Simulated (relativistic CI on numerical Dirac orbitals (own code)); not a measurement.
**Slater and spin-orbit integrals, Np¹⁸⁺**

Calculated at this level of theory: Dirac-Coulomb-Breit CI, orbitals from a KLI potential per configuration, model QED, unscaled Slater integrals (own radial code, finite nucleus).

Slater integrals F^k, G^k are unscaled and averaged over j, outside the closed core [Kr] 4d10; ζ comes from projecting the Hamiltonian with its Breit term on Σ l·s of the shell.

- 4f14 5s2 5p6 5d7: F^2(5d,5d) = 132610, F^4(5d,5d) = 91362, ζ(5d) = 32832 cm⁻¹; <r>(5d) = 0.7931, <r^2>(5d) = 0.7066 (bohr units).
- 4f14 5s2 5p6 5d6 5f: F^2(5d,5d) = 132760, F^4(5d,5d) = 91465, ζ(5d) = 33065, F^2(5d,5f) = 118290, F^4(5d,5f) = 79909, G^1(5d,5f) = 145860, G^3(5d,5f) = 92720, G^5(5d,5f) = 67320, ζ(5f) = 4186.3 cm⁻¹; <r>(5d) = 0.7918, <r^2>(5d) = 0.7045, <r>(5f) = 0.922, <r^2>(5f) = 0.9633 (bohr units).
- 4f14 5s2 5p5 5d8: ζ(5p) = 338500, F^2(5d,5d) = 132730, F^4(5d,5d) = 91446, F^2(5p,5d) = 138060, G^1(5p,5d) = 170830, G^3(5p,5d) = 108850, ζ(5d) = 33056 cm⁻¹; <r>(5p) = 0.704, <r^2>(5p) = 0.555, <r>(5d) = 0.7921, <r^2>(5d) = 0.705 (bohr units).

Q: Give the Racah parameters of the d shell in 4f14 5s2 5p6 5d7.

A: B = F²/49 − 5F⁴/441 = 1670 cm⁻¹ and C = 35F⁴/441 = 7251 cm⁻¹.

In this model ζ of a weakly bound d, f or g electron outside closed shells comes out too small, for d by up to a factor of two or three and at times with the wrong sign; that of an outer p electron is too small as well.

Averages of the first 10 configurations, taken without configuration mixing, which lowers the lowest level and can move excited configurations by several eV; other configurations of the list can lie among them:

```tsv
Configuration	Parity	States	Average energy above the lowest level (eV)
4f14 5s2 5p6 5d7	even	120	15.2
4f14 5s2 5p6 5d6 5f	odd	2940	139.5
4f14 5s2 5p5 5d8	odd	270	149.9
4f14 5s2 5p6 5d6 6s	even	420	118.2
4f14 5s2 5p4 5d9	even	150	286.7
4f14 5s2 5p6 5d6 5g	even	3780	243.3
4f14 5s 5p6 5d8	even	90	262.8
4f14 5s2 5p6 5d6 6p	odd	1260	159.8
4f14 5s2 5p6 5d5 6s2	even	252	224.6
4f14 5s2 5p6 5d5 5f 6s	odd	7056	244.1
```

Cost: the run behind this needed 1.7 s of wall time on one thread (processor not recorded).
